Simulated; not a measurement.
Job for the program: U-CCSD(T)/cc-pVDZ on BFH4O (SMILES BF.O), a point of a bond scan (R = 2.613 Å).

Input:
```yaml
crystal:
  periodic: [false, false, false]
  atoms:
    - {symbol: B, position_ang: [-0.69712148, 0.24214872, 0.15347662]}
    - {symbol: H, position_ang: [-0.93346097, 0.39114783, 1.32104340]}
    - {symbol: H, position_ang: [-1.54976694, -0.17853158, -0.57952617]}
    - {symbol: F, position_ang: [0.15679436, 1.16836710, -0.40105240]}
    - {symbol: O, position_ang: [0.34632678, -1.19622151, 0.24625223]}
    - {symbol: H, position_ang: [2.44641022, -0.58891262, 1.67765529]}
    - {symbol: H, position_ang: [0.66293638, -1.39759941, -0.64584812]}
basis:
  gaussian:
    orbitals: cc-pVDZ
correlation: {method: ccsd_t, electrons: outside_noble_gas}
scf: {omitted_lower_state_checks: [cluster_reference]}
magnetization: {spin_polarized: true, initial_magnetization: 0}
```

**Question.** Give the final energy of this run.

**Answer.** -201.6972 hartree (reference determinant -201.2195, T1 diagnostic 0.024). Its determinant has ⟨S²⟩ = 1.00, a mixture of spin states.

**Question.** How many basis functions does it have, and what does it roughly cost on one machine?

**Answer.** 62 functions; roughly 17 core-seconds.
